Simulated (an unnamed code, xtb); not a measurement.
Relaxing a trial structure of CClGeO+

The starting geometry of this gas-phase singlet has its atoms placed at random.

```tsv
atom	x (Å)	y (Å)	z (Å)
C	-0.5263	0.7791	0.9108
Cl	1.1651	0.5073	1.3138
Ge	-0.7323	-1.1669	0.2440
O	0.9948	0.5669	-0.2142
```

Task: Guess where an optimisation with r2SCAN-D4/def2-SVP ends from this start.

Result: It ends as a structure given below by its coordinates. Contacts that open: Cl2–O4 (1.54 → 2.59 Å). Contacts that close: C1–O4 (1.90 → 1.26 Å), Ge3–O4 (2.49 → 2.02 Å).

The energy falls by 7.87 eV over 12 steps:

| step | E − E(last) (eV) |
| --- | --- |
| 1 | 7.871 |
| 2 | 7.121 |
| 3 | 6.648 |
| 5 | 3.189 |
| 6 | 1.593 |
| 7 | 0.755 |
| 8 | 0.200 |
| 10 | 0.008 |
| 11 | 0.000 |
| 12 | 0.000 |

Final geometry (Å):

```xyz
4

C     0.3050    0.2578    0.7962
Cl    1.1872    1.1534    1.8712
Ge   -1.0031   -1.0386    0.0420
O     0.4122    0.3138   -0.4551
```

From the same start GFN2-xTB ends elsewhere, differing in Cl2–O4 (1.66 against 2.59 Å here).

From so rough a start the end depends on the optimiser's path, so another program may land elsewhere. The end wasn't checked by frequencies. Run with the unnamed code, 64 s on 1 thread of Arm Neoverse N1, on a shared host.
